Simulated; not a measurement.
Species: Cn. Configuration: [Rn] 5f14 6d10 7d2 (a chosen configuration; the ground configuration is not known). Method: scalar-relativistic Kohn-Sham, SCAN, spin-unpolarised, spherical densities, finite nucleus; meta-GGA in the generalised Kohn-Sham scheme; Fermi nuclear charge, rms radius 6.07 fm (estimated from 0.836 A^(1/3) + 0.57 fm); computed with a radial shooting solver on a logarithmic mesh with Libxc functionals.

Unscreened Slater integrals over Kohn-Sham orbitals (hartree).

| integral | value |
|---|---|
| F0(7d,7d) | 0.12204 |
| F2(7d,7d) | 0.064787 |
| F4(7d,7d) | 0.042582 |
| F0(7d,6d) | 0.15820 |
| F2(7d,6d) | 0.020175 |
| F4(7d,6d) | 0.0068280 |
| G0(7d,6d) | 0.0032983 |
| G2(7d,6d) | 0.0041189 |
| G4(7d,6d) | 0.0033378 |
| F0(7d,6p) | 0.15991 |
| F2(7d,6p) | 0.013178 |
| G1(7d,6p) | 0.0059587 |
| G3(7d,6p) | 0.0040587 |
| F0(7d,5f) | 0.16133 |
| F2(7d,5f) | 0.0070789 |
| F4(7d,5f) | 0.0023846 |
| G1(7d,5f) | 0.0014591 |
| G3(7d,5f) | 0.0014024 |
| G5(7d,5f) | 0.0011623 |
| F0(6d,6d) | 0.54415 |
| F2(6d,6d) | 0.28980 |
| F4(6d,6d) | 0.19419 |
| F0(6d,6p) | 0.62420 |
| F2(6d,6p) | 0.30765 |
| G1(6d,6p) | 0.34595 |
| G3(6d,6p) | 0.21830 |
| F0(6d,5f) | 0.68180 |
| F2(6d,5f) | 0.20178 |
| F4(6d,5f) | 0.099999 |
| G1(6d,5f) | 0.066236 |
| G3(6d,5f) | 0.060350 |
| G5(6d,5f) | 0.048986 |
| F0(6p,6p) | 0.76823 |
| F2(6p,6p) | 0.42259 |
| F0(6p,5f) | 0.90224 |
| F2(6p,5f) | 0.36279 |
| G2(6p,5f) | 0.17093 |
| G4(6p,5f) | 0.13701 |
| F0(5f,5f) | 1.2720 |
| F2(5f,5f) | 0.64918 |
| F4(5f,5f) | 0.43364 |
| F6(5f,5f) | 0.32268 |

Derived for the open shells (J is the average intra-shell exchange parameter used in DFT+U). 7d: Racah B = F2/49 - 5 F4/441 = 0.0008394 hartree, C = 35 F4/441 = 0.003380 hartree, C/B = 4.03, F4/F2 = 0.657, J = (F2 + F4)/14 = 0.007669 hartree.

The calculation behind this needed 0.22 s of wall time on one thread (processor not recorded).
